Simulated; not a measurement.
This geometry of CH$_{7}$BFN (11 atoms, charge 0, multiplicity 1) is a first-order saddle point.

Method: RKS LDA/6-31G*.

```xyz
11
Properties=species:S:1:pos:R:3
B 0.056 0.590 -0.194
F -0.106 -0.401 1.586
C 1.408 0.032 -0.729
H 1.402 -1.069 -0.811
H 1.578 0.421 -1.753
H 2.283 0.325 -0.116
H -1.017 0.286 -0.658
N 0.071 1.808 0.610
H 0.950 2.321 0.726
H -0.747 2.420 0.637
H -0.057 0.607 1.638
```

Q: Which two structures does it join? (They come from a converged band through this point; their orientation in space is the band's.)

A: Bonds broken: B1–F2, N8–H11. Bonds formed: F2–H11. CH7BFN becomes CH6BN + FH.

Image 0:

```xyz
11
Properties=species:S:1:pos:R:3
B 0.089 0.127 0.192
F 0.196 -0.614 1.366
C 1.373 0.070 -0.748
H 1.500 -0.953 -1.150
H 1.312 0.741 -1.628
H 2.313 0.308 -0.206
H -0.998 -0.004 -0.377
N 0.018 1.668 0.769
H 0.908 1.901 1.240
H -0.148 2.351 0.016
H -0.742 1.743 1.463
```

Image 8:

```xyz
11
Properties=species:S:1:pos:R:3
B 0.079 0.714 -0.327
F -0.140 -0.476 1.785
C 1.418 0.060 -0.763
H 1.370 -1.039 -0.653
H 1.590 0.252 -1.841
H 2.305 0.424 -0.210
H -0.998 0.386 -0.765
N 0.080 1.832 0.552
H 0.953 2.291 0.828
H -0.749 2.410 0.704
H -0.085 0.483 1.626
```

Q: How far does it lie above each of them?

A: 1.20 eV above the first and 0.02 eV above the second. This is the barrier of this one path; another mechanism may lie lower. The orbitals stay closed-shell, which can raise the energy where a bond breaks towards radicals; this wasn't checked here.

The run took 2.5 min on 1 thread of Arm Neoverse V1, with other jobs on the host, peak memory 0.1 GiB.
